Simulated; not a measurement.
Input:
A basis named .json is the Basis Set Exchange file of that set.

Input:
```yaml
crystal:
  periodic: [false, false, false]
  atoms:
    - {symbol: Be, position_ang: [-0.00000000, -0.00000000, -1.47034744]}
    - {symbol: Cl, position_ang: [0.00000000, 0.00000000, 0.34596410]}
basis:
  gaussian:
    orbitals: def2-TZVPPD.json
total_charge: 1
magnetization: {spin_polarized: false}
correlation: {method: ccsd_t, electrons: outside_noble_gas}
```

Problem. Predict the final energy.

Solution. -474.09627 Eh (CCSD(T)/def2-TZVPPD). The basis has 73 functions.

This state (charge 1, singlet) is run at the relaxed geometry of the species with charge 0 and multiplicity 2.
